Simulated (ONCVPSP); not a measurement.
## Building the ONCV potential for ruthenium (PBE, scalar-relativistic).

ONCVPSP 4.0.1 input, shortened (lines: element, Z, core and valence counts, functional; n l f; lmax; l rc ep ncon nbas qcut; lloc lpopt rc5 dvloc0; l nproj debl; icmod fcfact rcfact), PBE, scalar-relativistic:

```
  Ru 44.00    8    1        4      upf
    1    0    2.00
    2    0    2.00
    2    1    6.00
    3    0    2.00
    3    1    6.00
    3    2   10.00
    4    0    2.00
    4    1    6.00
    4    2    7.00
    2
    0    1.65    0.17    4    8    4.00
    1    1.95    0.06    4    8    4.30
    2    1.80    0.00    4    9    8.30
    4    5    1.05    3.00
    0    2    1.20
    1    3    2.50
    2    2    0.40
    3    5.50    1.30
```

Question: Is a potential produced?

Answer: No. ONCVPSP 4.0.1 stopped with "optimize: ERROR ps0norm > uunorm, code will stop": the continuity conditions at rc already need more norm inside rc than the all-electron wave has, so norm conservation cannot be met. It happened in the s channel.

The ONCVPSP run behind this lasted 0.29 s of wall time on one thread (processor not recorded).
